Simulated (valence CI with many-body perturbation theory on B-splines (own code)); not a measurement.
**E1 transitions of Ra6+**

Calculated by valence CI with perturbative core correlation (CI+MBPT): four valence electrons over a frozen Dirac-Fock core [Xe] 4f14 5d10, a basis of 11 s, 11 p, 10 d, 8 f, 5 g, 2 h functions for each j, with the one-electron correlation potential Σ1, the two-electron term Σ2, the three-electron term Σ3, Breit, model QED; selected CI, second order for the rest, scaled by the run's own slope (own B-spline code, finite nucleus).

Against measured spectra of neutral and singly charged lanthanides and actinides this method errs by a few hundred cm⁻¹ within a configuration and by up to about 5,000 between configurations. No measured levels were compared; by estimate levels hold to about 250 cm⁻¹ or 0.2 % of their energy and the worst to 1 %, as in measured heavy ions of charge 2 to 7; those with d or f electrons hold less well. The list stops below the first excitations out of the core.

Lines 101 to 150 of 474 in falling wavelength, among levels below 45.668 eV, chosen from the strongest by gf and those to the six lowest levels. Wavelengths and rates use the calculated energies, so an error of 500 cm⁻¹ moves a line at 301.1 nm by 1.5 % and its rate by three times that or more. Electric multipoles are in the length gauge, E1 and E2 with the static RPA response of the core. Weak lines are less certain than strong ones. Lines between different terms over intervals too small for the method are left out, as are lines whose strength nearly cancels. The highest levels of a list are the least certain.

Levels are named by their leading jj configuration (3d3/2^4 stands for four electrons in 3d with j = 3/2), which in mixed levels can hold well under half, so a name can repeat and another be missing. Letters in brackets count levels of one name in rising energy.

```tsv
λ vac (nm)	Upper	Lower	A (s⁻¹)	log gf	Branch %
301.1	(6s^2 6p1/2 7p1/2) J=0	(6s^2 6p3/2 6d3/2) J=1	1.49e+06	-2.69	0.0
299.7	(6s 6p1/2^2 6d3/2) J=2	(6s 6p3/2^3) J=2	4.16e+04	-3.55	0.0
296.9	(6s^2 6p3/2 6d3/2) J=2	(5f5/2 6s^2 6p3/2) J=1	8.06e+05	-2.27	0.0
296.5	(6s^2 6p1/2 7p1/2) J=1	(6s^2 6p3/2 6d5/2) J=2	6.18e+03	-4.61	0.0
288.5	(6s^2 6p3/2 6d5/2) J=4	(5f7/2 6s^2 6p3/2) J=3	4.04e+05	-2.34	0.5
285.0	(6s 6p1/2^2 6d3/2) J=2	(5f5/2 6s 6p1/2^2) J=3	4.99e+07	-0.52	2.8
282.8	(6s^2 6p3/2 6d3/2) J=1	(5f5/2 6s^2 6p3/2) J=1	1.31e+07	-1.33	0.0
280.5	(6s 6p1/2^2 6d3/2) J=1	(5f5/2 6s 6p1/2^2) J=2	7.83e+07	-0.56	4.4
280.4	(5f5/2 6s^2 6p3/2) J=2	(6s^2 6p1/2 6d3/2) J=2	7.12e+04	-3.38	8.2
278.9	(5f7/2 6s^2 6p3/2) J=3	(6s^2 6p1/2 6d3/2) J=2	1.35e+04	-3.96	0.6
277.7	(5f5/2 6s 6p1/2 6p3/2) J=2	(6s^2 6p1/2 7p1/2) J=1	1.06e+05	-3.21	0.0
274.3	(6s 6p1/2^2 6d3/2) J=1	(6s^2 6p3/2 6d5/2) J=1	7.16e+03	-4.62	0.0
272.9	(6s^2 6p3/2 6d5/2) J=4	(5f7/2 6s^2 6p3/2) J=5	6.46e+07	-0.19	85.3
271.9	(6s^2 6p3/2 6d3/2) J=2	(5f7/2 6s^2 6p3/2) J=3	3.10e+06	-1.76	0.0
270.5	(6s^2 6p3/2 6d3/2) J=2	(5f5/2 6s^2 6p3/2) J=2	1.05e+07	-1.24	0.0
268.0	(5f5/2 6s^2 6p3/2) J=4	(6s 6p1/2 6p3/2^2) J=3	7.19e+05	-2.16	91.8
267.0	(6s 6p1/2 6p3/2^2) J=3	(5f5/2 6s^2 6p1/2) J=3	1.32e+06	-2.01	0.2
265.7	(6s 6p1/2^2 6d3/2) J=2	(5f5/2 6s 6p1/2^2) J=2	7.94e+06	-1.38	0.4
265.6	(6s^2 6p3/2 6d3/2) J=0	(5f5/2 6s^2 6p3/2) J=1	5.97e+07	-1.20	0.2
263.5	(5f5/2 6s 6p1/2 6p3/2) J=1	(6s^2 6p1/2 7p1/2) J=1	1.00e+04	-4.51	0.0
262.7	(6s^2 6p3/2 6d3/2) J=3	(5f7/2 6s^2 6p3/2) J=3	4.71e+06	-1.47	0.0
261.5	(6s^2 6p3/2 6d5/2) J=2	(5f5/2 6s^2 6p3/2) J=3	9.29e+06	-1.32	1.3
261.3	(6s^2 6p3/2 6d3/2) J=3	(5f5/2 6s^2 6p3/2) J=2	1.50e+06	-1.97	0.0
261.3	(6s 6p1/2^2 6d3/2) J=2	(6s^2 6p3/2 6d5/2) J=3	8.86e+06	-1.34	0.5
260.1	(6s 6p1/2^2 6d3/2) J=2	(6s^2 6p3/2 6d5/2) J=1	5.92e+03	-4.52	0.0
258.7	(6s^2 6p3/2 6d3/2) J=1	(5f5/2 6s^2 6p3/2) J=2	4.08e+07	-0.91	0.1
257.7	(6s^2 6p3/2 6d5/2) J=4	(5f7/2 6s^2 6p3/2) J=4	1.03e+07	-1.03	13.6
256.7	(5f5/2 6s^2 6p3/2) J=1	(6s^2 6p1/2 6d3/2) J=2	9.80e+04	-3.54	16.3
256.1	(6s^2 6p1/2 6d3/2) J=1	(5f5/2 6s^2 6p1/2) J=2	5.99e+07	-0.75	0.2
253.7	(5f5/2 6s^2 6p3/2) J=2	(6s 6p1/2 6p3/2^2) J=2 [a]	4.63e+05	-2.65	53.0
252.4	(5f7/2 6s^2 6p3/2) J=3	(6s 6p1/2 6p3/2^2) J=2 [a]	2.10e+05	-2.85	9.5
238.8	(5f7/2 6s^2 6p3/2) J=2	(6s 6p1/2 6p3/2^2) J=3	1.99e+05	-3.07	8.9
238.8	(6s^2 6p3/2 6d5/2) J=1	(5f7/2 6s^2 6p3/2) J=2	6.37e+07	-0.79	0.6
237.8	(6s^2 6p3/2 6d5/2) J=3	(5f7/2 6s^2 6p3/2) J=2	2.21e+06	-1.88	0.0
237.8	(6s^2 6p3/2 6d5/2) J=4	(5f5/2 6s^2 6p3/2) J=3	2.59e+05	-2.70	0.3
236.9	(6s^2 6p3/2 6d3/2) J=3	(5f7/2 6s^2 6p3/2) J=4	5.57e+07	-0.48	0.2
234.3	(5f5/2 6s 6p1/2^2) J=2	(5f7/2 6s^2 6p3/2) J=2	2.15e+04	-4.05	0.0
234.1	(5f5/2 6s^2 6p3/2) J=1	(6s 6p1/2 6p3/2^2) J=2 [a]	9.77e+04	-3.62	16.2
231.3	(6s 6p1/2^2 6d5/2) J=3	(5f7/2 6s 6p1/2^2) J=4	1.20e+08	-0.17	1.4
226.9	(6s^2 6p1/2 6d5/2) J=2	(5f5/2 6s^2 6p1/2) J=2	1.27e+06	-2.31	0.0
226.6	(6s^2 6p1/2 6d5/2) J=3	(5f7/2 6s^2 6p1/2) J=4	6.69e+07	-0.44	0.6
226.4	(6s^2 6p3/2 6d3/2) J=2	(5f5/2 6s^2 6p3/2) J=3	5.44e+07	-0.68	0.1
225.5	(6s^2 6p1/2 6d5/2) J=3	(5f5/2 6s^2 6p1/2) J=2	1.23e+06	-2.18	0.0
221.1	(6s^2 6p1/2 7p1/2) J=1	(6s^2 6p1/2 7s) J=1	2.71e+08	-0.23	7.6
221.1	(6s 6p1/2^2 6d5/2) J=3	(6s 6p3/2^3) J=2	7.09e+04	-3.44	0.0
221.1	(5f5/2 6s 6p1/2^2) J=3	(5f7/2 6s^2 6p3/2) J=2	1.36e+05	-3.16	0.0
219.9	(6s^2 6p3/2 6d3/2) J=3	(5f5/2 6s^2 6p3/2) J=3	1.01e+07	-1.29	0.0
217.1	(6s^2 6p1/2 6d5/2) J=2	(5f7/2 6s^2 6p1/2) J=3	7.95e+07	-0.55	0.5
215.8	(6s^2 6p1/2 6d5/2) J=3	(5f7/2 6s^2 6p1/2) J=3	3.02e+06	-1.83	0.0
215.2	(6s^2 6p1/2 7p3/2) J=1	(6s^2 6p3/2 6d3/2) J=0	2.10e+05	-3.36	0.0
```

(1) How does gf follow from A for the line at 296.9 nm?

Answers

(1) gf = 1.4992 × (2J+1)_upper × A / σ², with σ = 33676 cm⁻¹ and 2J+1 = 5: gf = 0.00533.

Timing: the run behind this needed 4.3 min on one thread of Intel Xeon at 2.3 GHz. The host was shared with other jobs, which can slow a run.
